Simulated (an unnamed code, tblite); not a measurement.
Cost and result up the ladder for W(NEt)Me4 (C₆H₁₇NW) (25 atoms). Charge 0, multiplicity 1. Geometry: PBE0-D4/def2-SVP.

Cartesian coordinates in Å:
```
W 0.223 -0.638 -0.357
N 0.283 0.142 1.185
C 0.286 0.878 2.400
C -0.420 2.218 2.248
H -0.206 0.279 3.188
H 1.329 1.035 2.730
H -0.406 2.767 3.202
H 0.076 2.833 1.483
H -1.466 2.072 1.943
C -1.787 -0.126 -1.072
H -2.010 0.949 -1.075
H -2.555 -0.642 -0.475
H -1.876 -0.487 -2.113
C -0.738 -2.542 -0.228
H -1.584 -2.616 0.470
H 0.077 -3.181 0.179
H -1.048 -2.955 -1.202
C 2.148 -1.160 -1.138
H 2.137 -1.391 -2.217
H 2.413 -2.089 -0.589
H 2.951 -0.434 -0.947
C 0.493 1.057 -1.709
H -0.192 1.898 -1.540
H 0.347 0.709 -2.747
H 1.528 1.425 -1.619
```

The unnamed code on 2 threads of AMD EPYC 7R13 on a shared host and a share (18 GiB) of an NVIDIA H100 80GB HBM3; xTB runs through tblite. Times are rough, summed over both states, and most runs start from the orbitals of an earlier one. B2PLYP/def2-TZVP serves as the yardstick here, not as an exact answer. The other state is a triplet at its own geometry.

In the def2 sets W takes a core potential; there is no spin–orbit coupling. The xTB rows come from tblite. B3LYP takes the VWN-RPA correlation. Correlated methods freeze 7 core orbitals; core or outer-core shells of W are correlated, in sets that lack core-valence functions.

xTB has no spin-polarisation term.

| level | functions | triplet − singlet (eV) | difference from B2PLYP/def2-TZVP (eV) |
| --- | --- | --- | --- |
| GFN1-xTB | 71 | 1.67 | -0.24 |
| PBE-D4/def2-TZVP | 359 | 1.69 | -0.21 |
| B3LYP-D4/def2-TZVP (with forces) | 359 | 1.75 | -0.15 |
| r2SCAN-D4/def2-TZVP | 359 | 1.68 | -0.23 |
| GFN2-xTB | 54 | 1.33 | -0.57 |
| PBE0-D4/def2-TZVP | 359 | 1.76 | -0.14 |
| B2PLYP/def2-TZVP | 359 | 1.90 | 0.00 |

(1) Estimate how long each takes.

Results:

(1) PBE-D4/def2-TZVP 4.8 s; PBE0-D4/def2-TZVP 5.1 s; B3LYP-D4/def2-TZVP (with forces) 6.2 s; r2SCAN-D4/def2-TZVP 6.3 s; B2PLYP/def2-TZVP 7.2 s. On shared hardware such times vary by a factor of up to 3.
